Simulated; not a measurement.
Results of a calculation; reference values are marked as such.
Problem. Code: a radial shooting solver on a logarithmic mesh with Libxc functionals. Model: scalar-relativistic Kohn-Sham, PBEsol, spin-unpolarised, spherical densities, point nucleus. Each species is in its NIST ground configuration. Rank Sc, Lr, Lu by radius at which the density is 0.001 e/bohr^3 (bohr), largest first.

Solution. Lr 5.27, Lu 5.06, Sc 4.97.

Time and hardware: 6 timed runs behind this took 0.12 to 0.31 s of wall time each (median 0.23 s), on one thread (processor not recorded).
